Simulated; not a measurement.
The gradient vanishes at this geometry of C3H3Al (point group Cs).

```xyz
7

Al    -1.5137     0.1337     0.0835
C      1.7313     0.0572    -0.0876
C      1.3247    -1.2755    -0.1161
C      0.3998    -0.1361    -0.0260
H     -2.3069     0.2718    -1.2647
H     -2.1636     0.1645     1.5127
H      2.5285     0.7843    -0.1017
```
Charge 0, spin multiplicity 1.

Task: Is this stationary point a minimum or a saddle point for frozen-core MP2/def2-TZVP, restricted as run? Give the evidence from the Hessian.

Result: Minimum. Modes (cm⁻¹): 89, 163, 228, 491, 550, 626, 787, 897, 952, 964, 1302, 1640, 2012, 2024, 3272. Another start of this set ends 2.63 eV lower at this level ([CH]1=[C]2[CH2][Al]12; Cs).  The multiplicity was held at 1; other spin states were not compared, and one may lie lower.
